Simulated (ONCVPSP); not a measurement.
**Cu: ONCV pseudisation with PBE, scalar-relativistic reference atom.**

```
Element                 : copper
Generator               : ONCVPSP 4.0.1
Type                    : optimised norm-conserving Vanderbilt (ONCV)
Functional              : PBE
Relativity              : scalar-relativistic
Frozen core             : [Ar]
Valence charge          : 11
Reference configuration : 3d9 (charge +2)
Partial waves           : s scattering state at 0.46 Ha: rc 1.60 bohr, ncon 4, nbas 7, qcut 4.2 1/bohr, 3 projectors, debl 3.3 Ha; p scattering state at 0.26 Ha: rc 1.45 bohr, ncon 3, nbas 7, qcut 4.9 1/bohr, 3 projectors, debl 1.7 Ha; 3d: rc 1.50 bohr, ncon 4, nbas 8, qcut 8.6 1/bohr, 2 projectors, debl 0.4 Ha
Local potential         : polynomial inside 1.25 bohr (lpopt 5, dvloc0 0 Ha)
Core correction         : polynomial model core, fcfact 0.6
```

In the s channel the program set the typed energies aside and used 0.050, 3.350, 6.650 Ha. In the d channel the program set the typed energies aside and used -1.089, 0.250 Ha.

All-electron outer shells of the reference configuration (PBE, scalar-relativistic, ld1.x):

| shell | level (eV) | outermost node (bohr) | outermost maximum (bohr) |
| --- | --- | --- | --- |
| 3d | -29.63 | – | 0.60 |

What the tests gave:

| Property | Result |
| --- | --- |
| Cutoffs needed | 38 Ha and 100 Ha (the cutoffs (Ha) at which the residual kinetic energy of the hardest occupied pseudo-wave falls to 1 and 0.1 mHa per electron) |
| Ghost test | ghosts flagged at negative energy: s at -459.7 eV, p at -98.4 eV (a further GHOST(-) flag falls on a real empty level of the atom); GHOST(+) flagged for s at 196.2 eV; a true bound ghost makes a file unfit for plane-wave use |
| Configuration tests | 2 of 4 tests not solved or not reliable |
| rms error of d²Exc/dni dnj | 15.27 mHa without and 0.94 mHa with the model core |

Generation and tests took about 3.1 s on one core of a shared server CPU.
